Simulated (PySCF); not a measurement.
NMR data simulated for an unnamed compound:

¹H NMR (400 MHz, computed): δ 8.02 (m, 1H), 6.17 (m, 1H), 4.99 (s, 3H), 3.77 (m, 1H), 2.85 (m, 1H).

¹³C{¹H} NMR (computed): δ 163.4 (CH), 124.1 (C), 92.7 (CH), 47.8 (CH2).

[PySCF: GFN2-xTB structure; PBE0/pcSseg-1 with gauge-including orbitals; one computed conformer; no relativistic terms; averaged over atoms made equivalent by symmetry, fast rotation or ring inversion; in vacuum]

Scale: ¹H and ¹³C vs TMS (reference shieldings calculated alike).

Q: Which of these does the molecule contain: an OH group, an ester, a Si–H bond, a CH3CH2 unit, an amide?

A: 
- An OH group: no.
- An ester: yes (δC 163.4; δH 8.02 (m)).
- A Si–H bond: yes (δH 4.99 (s)).
- A CH3CH2 unit: no.
- An amide: no.

The data belong to SMILES [C@]1(OC=O)(F)C[C@H](O[SiH3])O1, C4H7FO4Si; they needn't prove each group on their own.

Carbon signals by region: 1 in the far downfield region (above 160 ppm), 1 in the sp2 and nitrile region (100–160 ppm), 1 at 50–100 ppm, 1 below 50 ppm. Above 160 ppm: 163.4, ester carbonyl carbon.

Splittings by ¹⁹F in the carbon and heteronuclear signals aren't shown, as no couplings were computed. Shifts are as computed. Against solution values, carbons near 30 ppm lie about +3 ppm off and those near 130 ppm about +5 ppm. Of 1309 compounds with measured shifts, 239 miss one by over three times the rms of a fit or turn the order of signals round; such compounds aren't used in these exercises. Multiplicities follow the n + 1 count of equivalent neighbours, as no J values were calculated; m marks all less simple cases, F and P coupling included.

Cost: the PBE0/pcSseg-1 NMR shielding run behind this (17 atoms in its input) took 59 s of wall time on one thread of Arm Neoverse V1, with a peak memory of 0.94 GiB. The host was shared with other jobs, which can slow a run.
